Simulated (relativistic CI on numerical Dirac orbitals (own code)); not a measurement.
Radial Dirac CI calculation of Tm XLVIII.

Command:

```sh
python run_levels.py task.json out
```

Input:

```
atom Tm  Z=69  charge=47  electrons=22
nucleus A=169  rms_radius_fm=5.2256
hamiltonian dirac-coulomb  breit=on  qed=on  c_scale=1
orbitals kli  potential=per-configuration
slater_scale 0
correlation none
mixing on
grid step=0.0125 r_max=3.1
scf mixing=0.4 start=green max_iterations=77 tolerance=2e-08 node_fill=0.05
configurations
  [Ar] 3d4
  [Ne] 3s2 3p5 3d5
  [Ne] 3s 3p6 3d5
  [Ne] 3p6 3d6
  [Ar] 3d3 4s
end
```

Output:

```
SCF 1: [Ar] 3d4
 iter      energy (Ha)   residual   last orbital (Ha)
    1    -11609.068610   5.87e+00   -212.14846
    2    -11665.822850   3.41e+00   -183.05977
    3    -11693.630648   1.19e-01   -147.76790
    4    -11693.684386   6.49e-02   -148.49457
    5    -11693.694964   4.76e-04   -147.91000
    6    -11693.694969   1.55e-04   -147.90696
    7    -11693.694970   3.89e-06   -147.90521
    8    -11693.694970   3.52e-08   -147.90525
    9    -11693.694970   3.12e-08   -147.90525
   10    -11693.694970   2.41e-10   -147.90525
SCF 2: [Ne] 3s2 3p5 3d5
 iter      energy (Ha)   residual   last orbital (Ha)
    1    -11592.465208   5.90e+00   -212.14846
    2    -11650.532681   3.42e+00   -182.83700
    3    -11678.908547   1.24e-01   -147.35810
    4    -11678.970320   6.67e-02   -148.11693
    5    -11678.981341   2.30e-04   -147.50293
    6    -11678.981344   3.31e-05   -147.50135
    7    -11678.981345   5.79e-06   -147.50086
    8    -11678.981345   4.94e-08   -147.50092
    9    -11678.981345   3.79e-08   -147.50092
   10    -11678.981345   3.44e-11   -147.50092
SCF 3: [Ne] 3s 3p6 3d5
 iter      energy (Ha)   residual   last orbital (Ha)
    1    -11577.807533   5.92e+00   -212.14846
    2    -11636.840955   3.43e+00   -182.80749
    3    -11665.590696   1.26e-01   -147.35899
    4    -11665.658842   6.81e-02   -148.13151
    5    -11665.669692   4.51e-04   -147.50859
    6    -11665.669694   2.26e-04   -147.50647
    7    -11665.669693   2.97e-06   -147.50402
    8    -11665.669693   6.18e-08   -147.50406
      ... 13 steps not shown
SCF 5: [Ar] 3d3 4s
 iter      energy (Ha)   residual   last orbital (Ha)
    1    -11556.890404   5.80e+00   -115.58149
    2    -11609.029840   3.37e+00   -104.02801
    3    -11634.820273   1.05e-01    -90.08469
    4    -11634.846834   5.63e-02    -90.01193
    5    -11634.856362   2.97e-04    -89.79506
    6    -11634.856360   4.16e-05    -89.79567
    7    -11634.856358   1.07e-06    -89.79558
    8    -11634.856358   6.05e-08    -89.79558
    9    -11634.856358   3.70e-08    -89.79558
   10    -11634.856358   9.24e-11    -89.79558
orbital energies (Ha): 2s -471.4585  2p1/2 -455.1384  2p3/2 -418.7498  3s -175.4316  3p1/2 -168.8105  3p3/2 -160.0886  3d3/2 -149.9234  3d5/2 -147.9053
configuration averages (Ha): Dirac-Coulomb, Breit, QED
  3s2 3p6 3d4                 -11693.694970   12.298285    9.038152
  3s2 3p5 3d5                 -11678.981345   12.187841    9.023629
  3s 3p6 3d5                  -11665.669693   12.227596    8.908055
  3p6 3d6                     -11637.265325   12.163889    8.778531
  3s2 3p6 3d3 4s              -11634.856358   12.269296    9.089489
levels: no., configuration, term, J, E (cm-1), weight
   1 3s2 3p6 3d4            3P   0                0.0  0.62
   2 3s2 3p6 3d4            1G   4           410036.3  0.29
   3 3s2 3p6 3d4            3F   3           415382.5  0.34
   4 3s2 3p6 3d4            1D   2           416010.2  0.24
   5 3s2 3p6 3d4            3P   1           420355.8  0.52
   6 3s2 3p6 3d4            1I   6           820811.7  0.60
   7 3s2 3p6 3d4            3H   5           827458.4  0.64
   8 3s2 3p6 3d4            1G   4           828729.4  0.56
   9 3s2 3p6 3d4            3H   4           832670.3  0.42
  10 3s2 3p6 3d4            3F   3           833893.4  0.54
  11 3s2 3p6 3d4            3F   2           834433.4  0.32
  12 3s2 3p6 3d4            3F   4           835207.8  0.66
  13 3s2 3p6 3d4            3G   3           836973.5  0.37
  14 3s2 3p6 3d4            3D   1           838979.0  0.50
lowest total energy -11676.925200 Ha
end: converged
```

Against the reference input this run has: Slater scale 0. The reference run ends at -11677.251357 Ha with Breit and QED terms. The iteration limit was 77 against 150. This setting is bad on purpose; its numbers may not be properties of the ion.
